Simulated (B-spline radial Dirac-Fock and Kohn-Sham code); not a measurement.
## Elastic scattering of 2 keV electrons by the free protactinium atom

Calculated with a radial finite-basis atomic code, using relativistic (Dirac) partial waves in the static field of the Dirac-Fock atom with Furness-McCarthy exchange, without polarisation or absorption potentials.

| θ (°) | dσ/dΩ (Å²/sr) | Sherman function |
| --- | --- | --- |
| 0 | 159 | 0.000 |
| 1 | 142 | 0.000 |
| 2 | 103 | 0.000 |
| 3 | 66.4 | 0.000 |
| 5 | 25.6 | 0.000 |
| 7 | 11.2 | 0.000 |
| 10 | 4.05 | 0.000 |
| 15 | 1.24 | 0.005 |
| 20 | 0.560 | 0.012 |
| 25 | 0.304 | 0.011 |
| 30 | 0.184 | -0.004 |
| 40 | 0.0813 | -0.060 |
| 50 | 0.0478 | -0.033 |
| 60 | 0.0350 | 0.097 |
| 70 | 0.0242 | 0.184 |
| 80 | 0.0124 | 0.100 |
| 90 | 0.00752 | -0.343 |
| 100 | 0.0151 | -0.232 |
| 110 | 0.0270 | -0.040 |
| 120 | 0.0266 | 0.077 |
| 130 | 0.0105 | 0.247 |
| 140 | 0.000627 | -0.854 |
| 150 | 0.0287 | -0.181 |
| 160 | 0.101 | -0.076 |
| 170 | 0.182 | -0.031 |
| 180 | 0.217 | 0.000 |

The total elastic cross section is 3.16 Å², the first transport cross section 0.408 Å² and the second, weighted with (3/2) sin²θ, 0.399 Å². The mean deflection is ⟨1 − cos θ⟩ = 0.129, and 5.5 % of the collisions scatter beyond 90°.

On this grid of angles the cross section has minima near 90°, 140°.
